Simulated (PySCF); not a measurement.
CH₇AlO₃Si, SMILES C[SiH2][O][Al]([OH])[OH]. Atoms are numbered in the order given.

```xyz
13

Si    -1.6314     0.8517     0.5050
C     -3.0446    -0.3545     0.7616
O     -0.2646     0.0275     0.0693
Al     1.3393    -0.2676    -0.3745
O      1.8991    -1.8412    -0.6814
O      2.4161     1.0343    -0.5171
H     -1.3840     1.6088     1.7697
H     -1.9955     1.8287    -0.5660
H     -3.2546    -0.9174    -0.1622
H     -2.8048    -1.0788     1.5568
H     -3.9645     0.1797     1.0524
H      1.3552    -2.6314    -0.6231
H      3.3386     0.9279    -0.7656
```

Geometry: B3LYP-D3(BJ)/def2-SVP. The structure was generated by enumeration; whether it is a known compound was not checked. Other conformers were not sampled.

Two levels are set side by side: PBE/pcSseg-1 (PySCF) and HF/pcSseg-1 (PySCF). GIAO shifts against H2O (¹⁷O), TMS (²⁹Si), TMS (¹H), TMS (¹³C) at the same level; non-relativistic, no solvent, atoms listed together averaged. Differences are taken from unrounded values.

```
quantity                   PBE
-----------------------  -----
δ(²⁹Si) of Si1 (ppm)     -16.9
δ(¹³C) of C2 (ppm)         3.1
δ(¹⁷O) of O3 (ppm)        33.4
δ(¹H) of H7, H8 (ppm)     5.64
δ(¹H) of H12, H13 (ppm)   1.46
```

These are the PBE values. What does HF give? (The exact figures need the calculation; the answer reports its results.)


| quantity | HF | PBE minus HF |
|---|---|---|
| δ(²⁹Si) of Si1 (ppm) | -24.2 | 7.3 |
| δ(¹³C) of C2 (ppm) | 3.1 | 0.0 |
| δ(¹⁷O) of O3 (ppm) | 5.6 | 27.8 |
| δ(¹H) of H7, H8 (ppm) | 4.77 | 0.87 |
| δ(¹H) of H12, H13 (ppm) | 1.96 | -0.50 |

Rough cost on one machine, each run with all the roots and properties that it gave: HF against PBE within a factor of 2.
